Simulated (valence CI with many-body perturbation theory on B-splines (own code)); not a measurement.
## Hyperfine factors and g values of Pa²⁶⁺

Computed by configuration interaction combined with many-body perturbation theory (CI+MBPT): five valence electrons over a frozen Dirac-Fock core [Kr] 4d10 4f14, a basis of 9 s, 9 p, 8 d, 6 f, 3 g, 1 h functions for each j, with the one-electron correlation potential Σ1, the two-electron term Σ2, the three-electron term Σ3, Breit, model QED; selected CI, second order for the rest (own B-spline code, finite nucleus).

No measured spectrum was set against this ion. As an estimate, large intervals hold to a few tenths of a per cent, small ones and those within an open d or f shell to about a per cent. The list stops below the first excitations out of the core.

A/g_I is the dipole constant over the nuclear g factor μ/I (μ in nuclear magnetons, uniformly magnetised nucleus), B/Q the quadrupole constant per barn. Both hold the static response of the core; the bare values leave it out. Large factors of s and p1/2 electrons are usually good to 5 to 10 %; those of open d and f shells near neutrality can be off by tens of per cent, and small factors of p3/2, d and f electrons come from cancelling terms and can be off by a factor of two or in sign, in half-filled shells by more. B is blank for J = 1/2, where it vanishes, and for nearly pure S terms. Energies count from the lowest level.

Levels are named by their leading jj configuration (3d3/2^4 stands for four electrons in 3d with j = 3/2), which in mixed levels can hold well under half, so a name can repeat and another be missing.

```
                     Level  E (cm⁻¹)      g  A/g_I (MHz)  A/g_I bare  B/Q (MHz/b)  B/Q bare
(5s^2 5p1/2^2 5p3/2) J=3/2         0  1.362        26400       23900        56400     53200
(5s^2 5p1/2 5p3/2^2) J=3/2    478990  1.459       -42500      -42300         7370      7000
(5s^2 5p1/2 5p3/2^2) J=5/2    504920  1.198        97400       92500         -141      -113
(5s^2 5p1/2 5p3/2^2) J=1/2    537960  0.662       378000      363000                       
(5s^2 5p1/2^2 5d3/2) J=3/2    809720  0.791        10900       10400         8090      6980
(5s^2 5p1/2^2 5d5/2) J=5/2    921320  1.256        39600       37600          333      -535
(5s 5p1/2^2 5p3/2^2) J=5/2   1008100  1.430       209000      200000        24100     22800
      (5s^2 5p3/2^3) J=3/2   1022100  1.308        27900       25700       -64100    -60600
(5s 5p1/2^2 5p3/2^2) J=1/2   1068900  2.099      1090000     1050000                       
(5s 5p1/2^2 5p3/2^2) J=3/2   1076800  1.179      -177000     -171000       -13600    -13000
```

Q: Take the isotope of mass number 231, with I = 3/2, μ = 1.99 μN and Q = -1.72 b. What is the hyperfine structure of (5s^2 5p1/2^2 5p3/2) J=3/2?

A: From the table A = 35000 MHz, B = -96900 MHz. Shifts from the centre of gravity in MHz: F = 0: -252000, F = 1: -120000, F = 2: 46400, F = 3: 54500.

Time and hardware: the run behind this took 2.2 min (wall time) on one thread of Arm Neoverse V1. The host was shared, so the time is rough.
